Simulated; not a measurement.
Zn(iPr)2 (C6H14Zn). The state is a singlet with charge 0. Geometry r2SCAN-D4/def2-SVP, basis def2-TZVP.

```
run  HOMO (eV)  LUMO (eV)
  A      -5.27      -0.51
  B      -6.27       0.09
  C      -6.15      -0.10
  D      -5.67      -0.26
  E      -5.10      -0.84
  F      -5.98      -0.37
```

B3LYP takes the VWN-RPA correlation. Another isomer (singlet) lies 0.54 eV lower at PBE0-D4/def2-TZVP; other spin states weren't run for this one.

The runs used B3LYP, PBE, PBE0, r2SCAN, r2SCAN0, r2SCANh. Estimate which is which.

A r2SCAN (0 % exact exchange); B r2SCAN0 (25 % exact exchange); C PBE0 (25 % exact exchange); D r2SCANh (10 % exact exchange); E PBE (0 % exact exchange); F B3LYP (20 % exact exchange). Exact exchange lowers occupied and raises empty levels; among semilocal functionals meta-GGAs tend to open the gap a little, and such runs are hard to tell apart. The gap grows from 4.26 eV (PBE) to 6.36 eV (r2SCAN0).

Cost: 6 timed runs behind this (inputs of 21 atoms) needed 6 to 14 s of wall time each (median 12 s), on 4 threads of Arm Neoverse V2. The hosts were shared, so the times are rough. The program was a development build.
